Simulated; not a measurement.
The numbers below are computed, except where a source is named.
Kinetic energies: the exact non-interacting value of the Kohn-Sham orbitals and orbital-free approximations, in hartree. Species: Ac+ [Rn] 7s2; Pb4+ [Xe] 4f14 5d10; Cn [Rn] 5f14 6d10 7s2. Level of theory: non-relativistic Kohn-Sham, exchange-only PBE, spin-polarised, spherical densities, point nucleus (a radial shooting solver on a logarithmic mesh with Libxc functionals). Every spin shell is full or empty, so the densities are truly spherical. Functionals are evaluated on that one density, not self-consistently.

| functional | Ac+ | Pb4+ | Cn |
|---|---|---|---|
| exact | 23720.4 | 19519.6 | 40935.6 |
| Thomas-Fermi | 22666 | 18626 | 39244 |
| von Weizsacker | 8101.1 | 6854.5 | 12934 |
| TF + vW | 30767 | 25481 | 52178 |
| TF + vW/9 | 23566 | 19388 | 40681 |
| TF + vW/5 | 24286 | 19997 | 41831 |
| revAPBEK | 23765 | 19556 | 41004 |
| Perdew 92 | 23568 | 19389 | 40684 |
| Thakkar | 23532 | 19367 | 40583 |
| Pearson | 23533 | 19358 | 40633 |
| LKT | 27349 | 22599 | 46679 |
| PG1 | 26546 | 21920 | 45398 |
| DePristo-Kress | 23676 | 19482 | 40854 |
| Ernzerhof | 23613 | 19429 | 40753 |

Timing: 3 timed runs behind this took 0.22 to 0.31 s of wall time each, on one thread (processor not recorded).
